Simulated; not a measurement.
The numbers below are computed, except where a source is named.
All-electron atom: Hs5+ in [Rn] 5f14 6d3.

Level of theory: Dirac Kohn-Sham, PBEsol, spin-unpolarised, spherical densities, point nucleus; open shells fill j = l - 1/2 first (a radial shooting solver on a logarithmic mesh with Libxc functionals).

Energy parts (eV):
part                       energy
total                 -1168724.18
kinetic                1632210.01
electron-nucleus      -3199071.22
Hartree                 415631.44
exchange-correlation    -17494.42

Orbitals (lengths in bohr, moments of r in powers of bohr; r(max) is where P^2 peaks):
| orbital | occ. | eigenvalue (eV) | <1/r> | r(max) | small-component weight |
|---|---|---|---|---|---|
| 1s1/2 | 2 | -174499.5 | 173.8 | 0.005746 | 1.90e-01 |
| 2s1/2 | 2 | -34878.00 | 45.83 | 0.03695 | 4.63e-02 |
| 2p1/2 | 2 | -33752.02 | 45.49 | 0.02478 | 4.65e-02 |
| 2p3/2 | 4 | -24889.63 | 27.52 | 0.03612 | 3.59e-02 |
| 3s1/2 | 2 | -9278.057 | 16.13 | 0.1060 | 1.62e-02 |
| 3p1/2 | 2 | -8777.246 | 15.95 | 0.09703 | 1.61e-02 |
| 3p3/2 | 4 | -6651.312 | 11.15 | 0.1191 | 1.30e-02 |
| 3d3/2 | 4 | -5931.968 | 11.06 | 0.09032 | 1.29e-02 |
| 3d5/2 | 6 | -5553.939 | 10.30 | 0.09581 | 1.22e-02 |
| 4s1/2 | 2 | -2628.717 | 6.858 | 0.2348 | 6.23e-03 |
| 4p1/2 | 2 | -2395.325 | 6.716 | 0.2298 | 6.11e-03 |
| 4p3/2 | 4 | -1798.613 | 5.084 | 0.2707 | 4.91e-03 |
| 4d3/2 | 4 | -1452.909 | 4.916 | 0.2567 | 4.68e-03 |
| 4d5/2 | 6 | -1353.374 | 4.646 | 0.2674 | 4.43e-03 |
| 4f5/2 | 6 | -898.4660 | 4.426 | 0.2199 | 4.08e-03 |
| 4f7/2 | 8 | -869.6466 | 4.325 | 0.2244 | 3.97e-03 |
| 5s1/2 | 2 | -694.1161 | 3.146 | 0.4706 | 2.30e-03 |
| 5p1/2 | 2 | -593.9509 | 3.021 | 0.4775 | 2.18e-03 |
| 5p3/2 | 4 | -428.2182 | 2.388 | 0.5558 | 1.70e-03 |
| 5d3/2 | 4 | -287.3838 | 2.178 | 0.5785 | 1.46e-03 |
| 5d5/2 | 6 | -263.5944 | 2.066 | 0.6014 | 1.36e-03 |
| 5f5/2 | 6 | -101.1298 | 1.654 | 0.6644 | 9.17e-04 |
| 5f7/2 | 8 | -96.6108 | 1.610 | 0.6781 | 8.78e-04 |
| 6s1/2 | 2 | -160.9768 | 1.361 | 0.9521 | 6.34e-04 |
| 6p1/2 | 2 | -127.4214 | 1.242 | 1.011 | 5.42e-04 |
| 6p3/2 | 4 | -95.6988 | 0.9831 | 1.208 | 3.77e-04 |
| 6d3/2 | 3 | -57.8554 | 0.7684 | 1.457 | 2.34e-04 |
| 6d5/2 | 0 | -54.9618 | 0.7301 | 1.527 | 2.14e-04 |

The highest occupied level is 6d3/2 at -57.855 eV. The density falls to 0.001 e/bohr^3 at r = 3.18 bohr. For comparison, the ionisation energy in NIST's Atomic Spectra Database is 64.0 eV (semi-empirical). In exact Kohn-Sham theory the highest level is minus the ionisation energy, but local and semilocal functionals leave it too shallow, through self-interaction and a potential that decays too fast; potentials with the right tail come closer. Summed over all electrons, <r^2> = 42.93 bohr^2, which gives a Langevin (diamagnetic) susceptibility term of -34 x 10^-6 cm^3/mol.

Beside tabulated values, note that spin-unpolarised runs miss the spin-polarisation part of the exchange energy of open shells.

Timing: the calculation behind this took 0.31 s (wall time) on one thread (processor not recorded).
